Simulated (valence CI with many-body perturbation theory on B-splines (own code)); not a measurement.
**E1 transitions of Ac LVI**

Calculated by relativistic CI+MBPT: six valence electrons over a frozen Dirac-Fock core [Ar] 3d10, radial functions for each j: 9 s, 9 p, 8 d, 6 f, 3 g, 1 h, with the one-electron correlation potential Σ1 (screened to all orders), the two-electron term Σ2, the three-electron term Σ3, Breit, model QED; selected single and double excitations, second order for the rest, scaled by the run's own slope (own B-spline code, finite nucleus).

The last digits are not significant, and no measured levels were compared; by estimate large intervals hold to a few tenths of a per cent, small ones and those within an open d or f shell to about a per cent. Among the levels kept, up to 630 cm⁻¹ of a level comes from second order outside the variational space, and about a tenth of that is noise between levels of different J, which matters for small intervals.

Lines 101 to 150 of 164 in falling wavelength, among levels below 39.260 Ry, chosen from the strongest by gf and those to the six lowest levels. Wavelengths and rates use the calculated energies. Electric multipoles are in the length gauge with retardation, E1 and E2 with the static RPA response of the core. Weak lines are less certain than strong ones. Lines between different terms over intervals too small for the method are left out, as are lines whose strength nearly cancels. The highest levels of a list are the least certain.

Levels are named by their leading jj configuration (3d3/2^4 stands for four electrons in 3d with j = 3/2), which in mixed levels can hold well under half, so a name can repeat and another be missing. Letters in brackets count levels of one name in rising energy.

```
λ vac (nm)                               Upper                           Lower   A (s⁻¹)  log gf  Branch %
     5.087  (4s^2 4p1/2 4p3/2^2 4d3/2) J=1 [c]        (4s^2 4p1/2 4p3/2^3) J=1  9.40e+08   -2.96       0.0
     5.044      (4s^2 4p1/2^2 4p3/2 4f7/2) J=2  (4s^2 4p1/2^2 4p3/2 4d5/2) J=1  7.72e+10   -0.83      18.6
     4.966  (4s^2 4p1/2 4p3/2^2 4d5/2) J=3 [a]        (4s^2 4p1/2 4p3/2^3) J=2  1.51e+09   -2.41       5.9
     4.952      (4s^2 4p1/2^2 4p3/2 4f5/2) J=4  (4s^2 4p1/2^2 4p3/2 4d5/2) J=4  1.62e+10   -1.27       2.0
     4.939      (4s^2 4p1/2^2 4p3/2 4f7/2) J=2  (4s^2 4p1/2^2 4p3/2 4d5/2) J=3  2.94e+09   -2.27       0.7
     4.843      (4s^2 4p1/2^2 4p3/2 4f7/2) J=3  (4s^2 4p1/2^2 4p3/2 4d5/2) J=2  2.84e+11   -0.15      82.7
     4.768      (4s^2 4p1/2 4p3/2^2 4d5/2) J=1        (4s^2 4p1/2 4p3/2^3) J=2  1.46e+11   -0.83      54.9
     4.749      (4s^2 4p1/2^2 4p3/2 4f7/2) J=3  (4s^2 4p1/2^2 4p3/2 4d5/2) J=4  3.39e+09   -2.10       1.0
     4.747      (4s^2 4p1/2^2 4p3/2 4f7/2) J=5  (4s^2 4p1/2^2 4p3/2 4d5/2) J=4  3.95e+11    0.17     100.0
     4.747      (4s^2 4p1/2^2 4p3/2 4f7/2) J=4  (4s^2 4p1/2^2 4p3/2 4d5/2) J=4  1.44e+11   -0.36      29.8
     4.688      (4s^2 4p1/2^2 4p3/2 4f7/2) J=2  (4s^2 4p1/2^2 4p3/2 4d5/2) J=2  3.19e+11   -0.28      77.1
     4.668      (4s^2 4p1/2^2 4d3/2 4d5/2) J=3  (4s^2 4p1/2^2 4p3/2 4d3/2) J=3  1.06e+11   -0.62      25.1
     4.667      (4s^2 4p1/2 4p3/2^2 4d5/2) J=1        (4s^2 4p1/2 4p3/2^3) J=1  8.02e+10   -1.10      30.2
     4.652      (4s^2 4p1/2 4p3/2^2 4d5/2) J=0        (4s^2 4p1/2 4p3/2^3) J=1  2.15e+11   -1.16     100.0
     4.621      (4s^2 4p1/2^2 4p3/2 4d5/2) J=2      (4s^2 4p1/2^2 4p3/2^2) J=2  3.37e+11   -0.27     100.0
     4.604      (4s^2 4p1/2^2 4d3/2 4d5/2) J=4  (4s^2 4p1/2^2 4p3/2 4d3/2) J=3  1.94e+11   -0.26      81.0
     4.596      (4s^2 4p1/2 4p3/2^2 4d5/2) J=2        (4s^2 4p1/2 4p3/2^3) J=2  4.23e+09   -2.17      26.4
     4.576      (4s^2 4p1/2^2 4d3/2 4d5/2) J=2  (4s^2 4p1/2^2 4p3/2 4d3/2) J=3  1.76e+10   -1.56       3.3
     4.575      (4s^2 4p1/2^2 4d3/2 4d5/2) J=3  (4s^2 4p1/2^2 4p3/2 4d3/2) J=2  2.74e+11   -0.22      65.1
     4.568      (4s^2 4p1/2^2 4d3/2 4d5/2) J=2  (4s^2 4p1/2^2 4p3/2 4d3/2) J=1  2.29e+11   -0.45      43.2
     4.524  (4s^2 4p1/2 4p3/2^2 4d5/2) J=3 [b]        (4s^2 4p1/2 4p3/2^3) J=2  9.29e+08   -2.70      76.0
     4.513      (4s^2 4p1/2^2 4d3/2 4d5/2) J=1  (4s^2 4p1/2^2 4p3/2 4d3/2) J=1  2.72e+11   -0.60      42.8
     4.503      (4s^2 4p1/2^2 4p3/2 4d5/2) J=1      (4s^2 4p1/2^2 4p3/2^2) J=0  6.04e+11   -0.26      86.6
     4.502      (4s^2 4p1/2 4p3/2^2 4d5/2) J=2        (4s^2 4p1/2 4p3/2^3) J=1  1.05e+10   -1.80      65.8
     4.498      (4s^2 4p1/2^2 4d3/2 4d5/2) J=1  (4s^2 4p1/2^2 4p3/2 4d3/2) J=0  2.88e+11   -0.58      45.3
     4.488      (4s^2 4p1/2^2 4d3/2 4d5/2) J=2  (4s^2 4p1/2^2 4p3/2 4d3/2) J=2  2.60e+11   -0.41      49.0
     4.435      (4s^2 4p1/2^2 4d3/2 4d5/2) J=1  (4s^2 4p1/2^2 4p3/2 4d3/2) J=2  3.92e+10   -1.46       6.2
     4.400      (4s^2 4p1/2^2 4p3/2 4d5/2) J=3      (4s^2 4p1/2^2 4p3/2^2) J=2  1.12e+12    0.36     100.0
     4.320      (4s^2 4p1/2^2 4p3/2 4d5/2) J=1      (4s^2 4p1/2^2 4p3/2^2) J=2  9.37e+10   -1.10      13.4
     4.267      (4s^2 4p1/2^2 4p3/2 4f5/2) J=3  (4s^2 4p1/2^2 4p3/2 4d3/2) J=3  2.93e+10   -1.25       4.8
     4.201      (4s^2 4p1/2^2 4p3/2 4f5/2) J=2  (4s^2 4p1/2^2 4p3/2 4d3/2) J=3  3.13e+10   -1.38       5.7
     4.193      (4s^2 4p1/2^2 4p3/2 4f5/2) J=2  (4s^2 4p1/2^2 4p3/2 4d3/2) J=1  4.15e+11   -0.26      75.2
     4.190      (4s^2 4p1/2^2 4p3/2 4f5/2) J=3  (4s^2 4p1/2^2 4p3/2 4d3/2) J=2  5.72e+11    0.02      93.3
     4.159      (4s^2 4p1/2^2 4p3/2 4f5/2) J=1  (4s^2 4p1/2^2 4p3/2 4d3/2) J=1  2.17e+11   -0.77      43.9
     4.147      (4s^2 4p1/2^2 4p3/2 4f5/2) J=1  (4s^2 4p1/2^2 4p3/2 4d3/2) J=0  2.34e+11   -0.74      47.4
     4.133      (4s^2 4p1/2^2 4p3/2 4f5/2) J=4  (4s^2 4p1/2^2 4p3/2 4d3/2) J=3  7.88e+11    0.26      97.0
     4.126      (4s^2 4p1/2^2 4p3/2 4f5/2) J=2  (4s^2 4p1/2^2 4p3/2 4d3/2) J=2  9.06e+10   -0.94      16.4
     4.094                  (4s^2 4p3/2^4) J=0  (4s^2 4p1/2^2 4p3/2 4d3/2) J=1  1.26e+08   -4.50      18.5
     4.093      (4s^2 4p1/2^2 4p3/2 4f5/2) J=1  (4s^2 4p1/2^2 4p3/2 4d3/2) J=2  3.04e+10   -1.64       6.2
     3.990      (4s^2 4p1/2^2 4p3/2 4f7/2) J=3  (4s^2 4p1/2^2 4p3/2 4d3/2) J=3  8.98e+09   -1.82       2.6
     3.989      (4s^2 4p1/2^2 4p3/2 4f7/2) J=4  (4s^2 4p1/2^2 4p3/2 4d3/2) J=3  3.31e+11   -0.15      68.4
     3.923      (4s^2 4p1/2^2 4p3/2 4f7/2) J=3  (4s^2 4p1/2^2 4p3/2 4d3/2) J=2  3.88e+09   -2.20       1.1
     3.884      (4s^2 4p1/2^2 4p3/2 4f7/2) J=2  (4s^2 4p1/2^2 4p3/2 4d3/2) J=3  1.02e+10   -1.94       2.5
     3.878      (4s^2 4p1/2^2 4p3/2 4f7/2) J=2  (4s^2 4p1/2^2 4p3/2 4d3/2) J=1  3.34e+09   -2.42       0.8
     3.820      (4s^2 4p1/2^2 4p3/2 4f7/2) J=2  (4s^2 4p1/2^2 4p3/2 4d3/2) J=2  6.92e+08   -3.12       0.2
     3.115            (4s 4p1/2^2 4p3/2^3) J=2      (4s^2 4p1/2^2 4p3/2^2) J=2  1.36e+12    0.00      96.9
     3.079            (4s 4p1/2^2 4p3/2^3) J=1      (4s^2 4p1/2^2 4p3/2^2) J=0  8.13e+11   -0.46      31.3
     2.992            (4s 4p1/2^2 4p3/2^3) J=1      (4s^2 4p1/2^2 4p3/2^2) J=2  1.71e+12   -0.16      65.8
     2.794  (4s^2 4p1/2 4p3/2^2 4d3/2) J=1 [a]      (4s^2 4p1/2^2 4p3/2^2) J=0  6.96e+10   -1.61      28.7
     2.724  (4s^2 4p1/2 4p3/2^2 4d3/2) J=2 [a]      (4s^2 4p1/2^2 4p3/2^2) J=2  8.35e+09   -2.33      51.2
```

Run time: the calculation behind this took 15 min (wall time) on one thread of Intel Xeon at 2.3 GHz. The host was shared, so the time is rough.
